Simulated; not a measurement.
Reactions of CH₄NSb, SMILES `C=[N][SbH2]`.

Program: an electronic-structure code. Geometries: PBE0-D4/def2-TZVP. ΔE: electronic, gas phase. CCSD(T)/CBS is the MP2 limit (def2-TZVPP, def2-QZVPP) plus CCSD(T) − MP2 in def2-TZVPP, frozen cores. This one scheme is used for every species, atoms too. DFT in def2-TZVPP. No spin–orbit coupling; open shells (•) take unrestricted orbitals. Spin–orbit coupling would lower the free atoms: a little for C. def2 core potentials past Kr. For Ga, Sb outer-core shells are correlated without core-valence functions, so the limit isn't a true one: a few kJ/mol of doubt a bond, and 10 to 20 or more in all where bonds break to atoms. Scalar relativity is left out up to krypton. One conformer a species, not always the lowest.

```csv
reaction,r2SCAN-D4 (kJ/mol),CCSD(T)/CBS(def2) (kJ/mol)
`C=[N][SbH2]` + `N#C[O][GaH2]` → `[GaH2][O][SbH2]` + `C=NC#N`,-33,-37
`C=[N][SbH2]` + `N[SiH2]OP` → `P[O][SbH2]` + `C=N[SiH2]N`,48,47
`C=[N][SbH2]` + H₂S → `[SH][SbH2]` + `C=N`,-64,-65
`C=[N][SbH2]` + `N[SiH](O)F` → `N[SiH](F)[O][SbH2]` + `C=N`,-29,-32
`C=[N][SbH2]` + H₂O → `[OH][SbH2]` + `C=N`,-14,-10
`C=[N][SbH2]` + `CCN` → `CC[NH][SbH2]` + `C=N`,0,-6
`C=[N][SbH2]` → C• + 4 H• + N• + Sb•,2151,2167
`C=[N][SbH2]` + `BC` → `C[BH][SbH2]` + `C=N`,-34,-36
```

Largest T1 diagnostic: 0.016, for `C=NC#N`.

Wall-clock times of runs on species here (3 to 12 atoms): PBE0-D4/def2-TZVPP single point (18 runs), 0.2 to 4.4 s each; PBE0-D4/def2-TZVP vibrational analysis (17 runs), 0.8 s to 3.2 min each. They ran on 2 to 4 threads of various AMD EPYC, Arm Neoverse and Intel Xeon processors (where recorded). Some hosts were shared, and the program was a development build.
